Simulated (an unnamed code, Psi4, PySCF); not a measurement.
System: C₂HCl₂F₂, net charge 0, doublet state. SMILES: F[C](F)C(Cl)Cl
Geometry from a B3LYP-D3(BJ)/def2-TZVP (unnamed code) optimisation:
```
C
H 1 1.0840
C 1 1.4834 2 109.55
F 3 1.3199 1 117.74 2 -178.67
F 3 1.3276 4 111.33 1 135.93
Cl 1 1.7752 2 108.43 3 -120.50
Cl 1 1.8177 2 106.01 3 120.08
```
Charge 0, spin multiplicity 2.

Property: atomisation energy, in kcal/mol. Set-up: 6-31G* and kin with 6d, 5d where marked; dispersion terms only where a functional's name holds one; LANL2DZ with its own core potentials from Na on; 6-311+G** with 5d, 6d on Na to Ar in the unnamed code; non-relativistic; spin-orbit terms left out; open shells spin-unrestricted; atomisation electronic, to ground-state atoms; valence correlation only. CBS marks a two-point X^-3 extrapolation of the correlation energy; Hartree-Fock from the larger set. [CCSD(T)-MP2]/basis is that difference in the basis named. Ab initio and DFT rows: single points at B3LYP-D3(BJ) geometries (unnamed code).

Coupled cluster (unnamed code) is a level with limits of its own, used here on species with T1 under 0.025 (0.045 for open shells) and stable references: RI-MP2/CBS(cc-pV(T+d)Z,cc-pV(Q+d)Z)+[CCSD(T)-MP2]/cc-pV(T+d)Z.

Value to compare with, RI-MP2/CBS(cc-pV(T+d)Z,cc-pV(Q+d)Z)+[CCSD(T)-MP2]/cc-pV(T+d)Z (unnamed code): 577.3 kcal/mol.

| level | program | atomisation energy (kcal/mol) | difference |
|---|---|---|---|
| HF/LANL2DZ | unnamed code | 292.1 | -285.2 |
| B3LYP/6-31G* | unnamed code | 572.6 | -4.7 |
| PBE0/6-31G* | unnamed code | 589.8 | 12.5 |
| wB97X-D/6-311+G** | Psi4 | 568.4 | -8.9 |
| MP2/STO-3G | unnamed code | 486.9 | -90.4 |
| MP2/6-31G* | unnamed code | 554.6 | -22.7 |
| B3PW91/6-31G* (5d) | PySCF | 583.2 | 5.9 |
| r2SCAN-D4/def2-TZVPD | unnamed code + dftd4 | 591.4 | 14.1 |
| B3LYP-D3(BJ)/def2-TZVPD | unnamed code + dftd3 | 575.7 | -1.6 |
| B2PLYP-D3(BJ)/def2-TZVPD | unnamed code + dftd3 | 573.4 | -3.9 |

Among the 7 habitual levels, HF/LANL2DZ lies farthest from RI-MP2/CBS(cc-pV(T+d)Z,cc-pV(Q+d)Z)+[CCSD(T)-MP2]/cc-pV(T+d)Z (unnamed code) (-285.2 kcal/mol) and B3LYP/6-31G* nearest (-4.7); 2 of 7 lie above it, and their mean absolute difference is 61.5 kcal/mol, the median 12.5. One case shows no general order.

The levels are drawn from those run, B3LYP/6-31G* more often than the rest, none by its result; left out are runs that failed, that the program found above a lower state of the same kind, or whose <S^2> lies over 0.5 above the pure value.
